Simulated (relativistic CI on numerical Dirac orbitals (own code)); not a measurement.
Radial Dirac CI calculation of No III.

Command:

```sh
python run_levels.py task.json out
```

Input:

```
atom No  Z=102  charge=2  electrons=100
nucleus A=259  rms_radius_fm=5.8989
hamiltonian dirac-coulomb  breit=on  qed=on  c_scale=1
orbitals kli  potential=per-configuration
slater_scale 1
correlation none
mixing on
grid step=0.0125 r_max=86.5
scf mixing=0.4 start=green max_iterations=71 tolerance=1e-14 node_fill=0.05
configurations
  [Rn] 5f14
end
```

Output:

```
SCF 1: [Rn] 5f14
 iter      energy (Ha)   residual   last orbital (Ha)
    1    -36673.361834   3.31e+00     -3.54415
    2    -36735.283726   1.20e+00     -1.98716
    3    -36739.146343   4.87e-01     -1.70381
    4    -36739.893486   2.62e-01     -1.70072
    5    -36740.076859   8.08e-02     -1.64685
    6    -36740.077002   2.90e-02     -1.61778
    7    -36740.083343   1.52e-02     -1.62290
    8    -36740.087894   8.74e-04     -1.62905
    9    -36740.087829   5.52e-04     -1.62901
   10    -36740.087722   1.87e-05     -1.62879
   11    -36740.087718   4.09e-06     -1.62878
   12    -36740.087717   8.87e-07     -1.62878
   13    -36740.087717   5.51e-08     -1.62878
   14    -36740.087717   2.02e-09     -1.62878
   15    -36740.087717   1.47e-09     -1.62878
   16    -36740.087717   5.42e-10     -1.62878
   17    -36740.087717   1.75e-10     -1.62878
   18    -36740.087717   2.64e-11     -1.62878
   19    -36740.087717   8.14e-12     -1.62878
   20    -36740.087717   3.10e-11     -1.62878
   21    -36740.087717   5.79e-12     -1.62878
   22    -36740.087717   5.02e-12     -1.62878
   23    -36740.087717   1.19e-12     -1.62878
   24    -36740.087717   1.19e-12     -1.62878
   25    -36740.087717   6.82e-13     -1.62878
   26    -36740.087717   1.73e-13     -1.62878
   27    -36740.087717   1.32e-13     -1.62878
   28    -36740.087717   2.14e-13     -1.62878
      ... 21 steps not shown
   50    -36740.087717   3.20e-14     -1.62878
   51    -36740.087717   1.57e-14     -1.62878
   52    -36740.087717   4.15e-14     -1.62878
   53    -36740.087717   3.32e-14     -1.62878
   54    -36740.087717   1.05e-14     -1.62878
   55    -36740.087717   2.18e-14     -1.62878
   56    -36740.087717   3.10e-14     -1.62878
   57    -36740.087717   3.59e-14     -1.62878
   58    -36740.087717   2.98e-14     -1.62878
   59    -36740.087717   3.67e-14     -1.62878
   60    -36740.087717   1.68e-14     -1.62878
   61    -36740.087717   9.93e-15     -1.62878
orbital energies (Ha): 5p3/2 -10.9360  5d3/2 -6.5175  5d5/2 -5.9325  5f5/2 -1.0834  5f7/2 -0.9989  6s -3.1539  6p1/2 -2.2435  6p3/2 -1.6288
configuration averages (Ha): Dirac-Coulomb, Breit, QED
  6p6                         -36740.087717   55.220324   39.652538
levels: no., configuration, term, J, E (cm-1), weight
   1 6p6                    1S   0                0.0  1.00
lowest total energy -36645.214856 Ha
end: converged
```

Against the reference input this run has: SCF tolerance 1e-14. The reference run ends at -36645.214856 Ha with Breit and QED terms. The iteration limit was 71 against 150. The change (SCF tolerance 1e-14) leaves the energy and the levels as they were.

Run time about 0.41 s of CPU on one thread of Neoverse-V1 (shared host).
